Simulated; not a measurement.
Reaction (hydrogenolysis of a Zn–C bond): `[CH3][Zn][CH2][AlH2]` + H₂ → `[CH3][ZnH]` + `[CH3][AlH2]`

Computed with an electronic-structure code on PBE0-D4/def2-TZVP structures; ΔE is electronic, products minus reactants. CBS: MP2 limit from def2 TZ/QZ plus the TZ coupled-cluster correction, frozen cores. This one scheme is used for every species. DFT in def2-TZVPP. HSE06 is defined as in plane-wave codes. Scalar relativity is left out up to krypton. One conformer a species, not always the lowest.

CCSD(T)/CBS gives -0.03 eV.

(1) Another level gave -0.11 eV. Which?
A. LDA (SPW92)/def2-TZVPP
B. HF/def2-TZVPP
C. CAM-B3LYP-D4/def2-TZVPP
D. HSE06-D4/def2-TZVPP

Largest T1 diagnostic among the species: 0.014.

## Answers

(1) D. HSE06-D4 -0.11, HF/def2-TZVPP -0.42, CAM-B3LYP-D4 -0.19, LDA (SPW92) -0.05 eV.

From BLYP to BHLYP (50 % exact exchange), in def2-TZVPP and without D4, ΔE moves by −0.09 eV. The D4 term adds +0.07 eV with B3LYP and +0.04 eV with PBE0; it sums over pairs of atoms, weighted by their polarisabilities, and B3LYP, whose exchange is more repulsive, gets the larger term. In def2-TZVPP, CCSD(T) changes the Hartree–Fock value by +0.35 eV (the triples alone add +0.07 eV) and MP2 changes it by +0.45 eV.

B3LYP here is the variant with VWN-RPA as its local correlation; programs differ in this.

CCSD(T)/CBS has its own doubt, a few kJ/mol, so smaller differences from it don't rank the levels.

Wall-clock times of runs on species here (2 to 11 atoms): PBE0-D4/def2-TZVPP single point (4 runs), 0.05 to 6 s each on 2 to 4 threads; PBE0-D4/def2-TZVP vibrational analysis (4 runs), 0.15 to 40 s each on 2 to 4 threads, plus one NVIDIA H100 GPU for one of the runs. They ran on AMD EPYC 7R13 or Arm Neoverse V2 (where recorded). Some hosts and some GPUs were shared, and the program was a development build.
